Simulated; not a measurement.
A set of 12 reactions (group exchange), with CCSD(T)/CBS values in kJ/mol:

| reaction | ΔE |
| --- | --- |
| `[OH][Ti]([OH])([Cl])[Cl]` + CH₄ → `[CH3][Ti]([OH])([Cl])[Cl]` + H₂O | 144.2 |
| `C#CBCO` + `C[NH][AlH][SH]` → `OC[BH][AlH][SH]` + `C#CNC` | 227.1 |
| `C=[C](O)[GaH2]` + `C/C(O)=C/Br` → `C/C(O)=[CH]/[GaH2]` + `C=C(O)Br` | -8.8 |
| `CC(F)(F)F` + `CBr` → `FC(F)(F)CBr` + CH₄ | 12.6 |
| `C=N[SiH2]N` + CH₃NH₂ → `NC[SiH2]N` + `C=N` | 54.9 |
| `COCSC` + `CF` → `COCCF` + CH₃SH | -1.9 |
| `C[S][AlH][OH]` + `C=C(O)NC` → `C[NH][AlH][OH]` + `C=C(O)SC` | 36.7 |
| `CBCF` + GeH₄ → `C[BH][GeH3]` + `CF` | 9.8 |
| `CC(C)N` + `BF` → `CC(N)BF` + CH₄ | -37.9 |
| `[SiH3][S][SnH3]` + `CC1(Cl)C=C1` → `[SiH3]C1(Cl)C=C1` + `C[S][SnH3]` | 98.4 |
| `[F][Ga]([F])[I]` + `CC(O)CO` → `[F][GaH][I]` + `OCC(O)CF` | 158.0 |
| `C[NH][GeH2][CH3]` + `C#N` → `[CH3][GeH2][C]#N` + CH₃NH₂ | -29.6 |

Isolated molecules relaxed with PBE0-D4/def2-TZVP; ΔE leaves out vibrations. CCSD(T)/CBS adds triple-zeta CCSD(T) − MP2 to the extrapolated MP2 energy (def2 sets, frozen cores). This one scheme is used for every species. Double bonds are as drawn, so ΔE can hold a change between cis and trans. Functionals use def2-TZVPP. B3LYP here is the variant with VWN-RPA as its local correlation; programs differ in this. def2 core potentials past Kr. For Br, Ga, Ge, I, Sn, Ti outer-core shells are correlated without core-valence functions, which leaves a few kJ/mol of doubt a bond. Scalar relativity is left out up to krypton. One conformer a species, not always the lowest. Close contacts that the SMILES don't draw, and that count in the energies: B···O 1.69 Å in `OC[BH][AlH][SH]`.

(1) Give the mean, mean absolute and largest difference (level minus CCSD(T)/CBS, kJ/mol) for: r2SCAN-D4, PBE0-D4, B3LYP-D4, B2PLYP, B3LYP, HF/def2-TZVPP, MP2/def2-TZVPP, SCS-MP2/def2-TZVPP, HF/def2-QZVPP, MP2/def2-QZVPP, SCS-MP2/def2-QZVPP, HF/CBS(def2), MP2/CBS(def2), CCSD/CBS(def2). (Best estimate.)

The largest T1 diagnostic in the set is 0.024, for `[OH][Ti]([OH])([Cl])[Cl]` (customary mark 0.02).

CCSD(T)/CBS is a level of theory with its own doubt, and the functionals carry their triple-zeta basis error, so these figures describe this set and don't rank the functionals.

Answers

(1) The program gave:
```
             level  mean  mean absolute  largest
         r2SCAN-D4   0.3            5.9     18.9
           PBE0-D4  -2.1            6.7    -25.2
          B3LYP-D4   0.2            4.4     14.9
            B2PLYP   1.9            4.3     18.8
             B3LYP   0.7            6.0     18.2
     HF/def2-TZVPP   6.3           11.1     34.4
    MP2/def2-TZVPP   2.1            3.7     13.1
SCS-MP2/def2-TZVPP   1.7            3.3      8.4
     HF/def2-QZVPP   6.8           11.1     36.8
    MP2/def2-QZVPP   2.3            3.4     12.8
SCS-MP2/def2-QZVPP   2.1            3.2      8.7
      HF/CBS(def2)   6.9           11.1     37.2
     MP2/CBS(def2)   2.1            3.0     11.2
    CCSD/CBS(def2)   0.3            2.0      6.5
```

Wall times of runs on species here (3 to 13 atoms): PBE0-D4/def2-TZVPP single point (44 runs), 0.2 to 7.5 s each on 2 to 4 threads, plus one NVIDIA H100 GPU for one of the runs; r2SCAN-D4/def2-TZVPP single point (44 runs), 0.45 to 13 s each on 2 to 4 threads, plus one NVIDIA H100 GPU for one of the runs; CCSD(T)/def2-QZVPP single point (8 runs), 1.4 to 33 s each on 2 to 4 threads; MP2/def2-QZVPP single point (36 runs), 4.9 to 48 s each on 2 to 4 threads, plus one NVIDIA H100 GPU for one of the runs; CCSD(T)/def2-TZVPP single point (44 runs), 0.3 s to 4.8 min each on 2 to 4 threads, plus one NVIDIA H100 GPU for one of the runs; PBE0-D4/def2-TZVP vibrational analysis (38 runs), 0.8 s to 5.3 min each on 2 to 4 threads. They ran on various AMD EPYC, Arm Neoverse and Intel Xeon processors (where recorded). Some hosts and some GPUs were shared, so the times are rough. The program was a development build.
